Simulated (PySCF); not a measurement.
# Polonium: highly charged ions in a basis for the neutral atom

Po¹⁸⁺ [Kr] 4d10 4f14 5s2 5p4, Po¹⁹⁺ [Kr] 4d10 4f14 5s2 5p3. Calculation: PySCF 2.14, in def2-SVP with the def2 core potential (60 electrons); a scalar-relativistic core potential. No spin-orbit coupling, so a gap to NIST mixes the basis error with missing relativistic terms.

Changed run: basis of the neutral atom used for a highly charged ion. This setting is unsound on purpose.

```csv
species,method,sound run (hartree),changed run (hartree),converged
Po¹⁸⁺,UHF,not run,-123.08510,yes
Po¹⁸⁺,MN15,not run,-123.23317,yes
Po¹⁸⁺,B3LYP,not run,-123.38440,yes
Po¹⁹⁺,UHF,not run,-106.08943,yes
Po¹⁹⁺,MN15,not run,-106.15050,yes
Po¹⁹⁺,B3LYP,not run,-106.31772,yes
```

Ionisation energy of Po¹⁸⁺:

```csv
method,changed run (eV),NIST (eV)
UHF,462.48,473 ± 24
MN15,464.84,473 ± 24
B3LYP,464.41,473 ± 24
```

The contracted functions were made for the neutral atom and can be too rigid for a highly charged ion.

Run times: 16 of the runs behind this (PySCF) took 0.01 to 1.3 s of wall time each (median 0.26 s), on one thread of Arm Neoverse N1. The hosts were shared, so the times are rough. Work shared with other runs, such as the integrals, isn't counted.
